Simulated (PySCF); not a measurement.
An unknown shows these calculated signals:

1H NMR (300 MHz, computed): δ 5.94 (m, 1H), 5.47 (m, 1H), 3.81 (t, 3H), 3.37 (t, 2H), 2.45 (m, 2H), 1.73 (m, 2H).

13C{1H} NMR (computed): δ 138.8 (CH), 132.3 (CH), 49.7 (CH2), 43.6 (CH2), 18.9 (CH2).

PySCF 2.14.0 with density-fitted response routines calculation with PBE0/pcSseg-1 with gauge-including orbitals and GFN2-xTB geometry; equivalent nuclei averaged, a single conformation, no solvent model, relativity neglected.

Chemical shifts δ = σref − σ; 1H (31.72 ppm), 13C (186.93 ppm) vs TMS, all at this level.

Task: Which of these does the molecule contain: a methoxy group, a Si–H bond, an amide, a carboxylic acid, a non-aromatic C=C double bond?

Result: 
- A methoxy group: no.
- A Si–H bond: yes (δH 3.81 (t)).
- An amide: no.
- A carboxylic acid: no.
- A non-aromatic C=C double bond: yes.

The data belong to SMILES [SiH3]C/C=C/CCCl, C5H11ClSi; they needn't prove each group on their own.

Carbon signals by region: 2 in the sp2 and nitrile region (100–160 ppm), 3 below 50 ppm.

Carbons that carry Cl, above all several Cl atoms, come out too deshielded, partly because spin–orbit coupling is missing. Shifts are as computed. Against solution values, carbons near 30 ppm lie about +3 ppm off and those near 130 ppm about +5 ppm; carbons on Cl a further +6 ppm. Of 1309 compounds with measured shifts, 239 miss one by over three times the rms of a fit or turn the order of signals round; such compounds aren't used in these exercises. No couplings were computed; multiplicities are counted from neighbouring protons, with m where these are inequivalent, close in shift, in a saturated or five-membered ring or joined by F or P, and br s for small geminal =CH2 splittings.

The PBE0/pcSseg-1 NMR shielding run behind this (18 atoms in its input) took 57 s on one thread of Arm Neoverse N1, with a peak memory of 0.84 GiB. The host was shared, so the time is rough.
